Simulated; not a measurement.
Task: Species: the mendelevium ion Md13+. Configuration: [Hg] 5f6 6p2. Method: Dirac Kohn-Sham, LB94 model potential, spin-unpolarised, spherical densities, finite nucleus; open shells fill j = l - 1/2 first; Fermi nuclear charge, rms radius 5.89 fm (estimated from 0.836 A^(1/3) + 0.57 fm); computed with a radial shooting solver on a logarithmic mesh with Libxc functionals. Some entries of the table are withheld. Estimate them.

orbital,occ.,eigenvalue (hartree),<1/r> (bohr^-1)
1s1/2,2,-5381.999,146.6
2s1/2,2,-1051.191,37.95
2p1/2,2,-1019.784,(1)
2p3/2,4,-791.8678,(2)
3s1/2,2,-280.2449,13.62
3p1/2,2,-265.2920,13.58
3p3/2,4,-211.5526,10.22
3d3/2,4,-187.7329,10.13
3d5/2,6,-177.4853,9.525
4s1/2,2,-81.98060,5.835
4p1/2,2,-74.95090,5.745
4p3/2,4,-60.34575,4.591
4d3/2,4,-49.14318,4.427
4d5/2,6,-46.55948,4.214
4f5/2,6,-31.83488,3.988
4f7/2,8,-31.10752,3.908
5s1/2,2,-25.93799,2.693
5p1/2,2,-22.98342,2.590
5p3/2,4,-19.02343,2.140
5d3/2,4,-14.62804,1.943
5d5/2,6,-14.02446,1.859
6s1/2,2,-10.51732,1.272
6p1/2,2,(3),1.196
5f5/2,6,-8.95695,1.516
5f7/2,0,-8.83825,1.489
6p3/2,0,(4),1.038

Result: 
(1) 2p1/2 <1/r> (bohr^-1): 38.11
(2) 2p3/2 <1/r> (bohr^-1): 25.46
(3) 6p1/2 eigenvalue (hartree): -9.42731
(4) 6p3/2 eigenvalue (hartree): -8.38823

The run behind this took 0.19 s on one thread (processor not recorded).
